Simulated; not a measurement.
A made-up structure of C2HOSi, doublet:

```tsv
atom	x (Å)	y (Å)	z (Å)
C1	-0.3446	0.5084	-0.1665
Si2	-1.8240	-0.1364	1.0953
C3	0.7560	-0.4821	-0.0775
O4	1.6841	-1.3735	0.0368
H5	-0.2715	1.4836	-0.8882
```

It is relaxed with PBE-D4/def2-SVP and then PBE0-D4/def2-TZVP. Atoms count as bonded within 1.22 times the sum of their covalent radii (H–H: 0.88 Å). The end point is not checked to be a true minimum.

(1) Does its bonding change? (A judgement: the text doesn't fix the answer.)

Results:

(1) By the calculation: No: no bond forms or breaks.

Where it ends: The first stage lowers the energy by 1.47 eV in 6 steps. It ends as C₂HOSi ([O][C][CH][Si]):
C1  (-0.308, 0.454, -0.149)
Si2  (-1.628, -0.122, 0.978)
C3  (0.675, -0.430, -0.069)
O4  (1.503, -1.226, 0.033)
H5  (-0.242, 1.325, -0.793)
(Å)

Labels in which every atom is bracketed show which atoms are joined, not bond orders.

For scale, one of the runs: PBE0-D4/def2-TZVP relaxation, 136 basis functions, launched by `dft run in.yaml --threads 2 --pin off --events-out ev --progress --plain --max-ram 4352MiB`. Hardware: 2 CPU threads of an AMD EPYC 7R43, shared host. Wall time about 24 s.
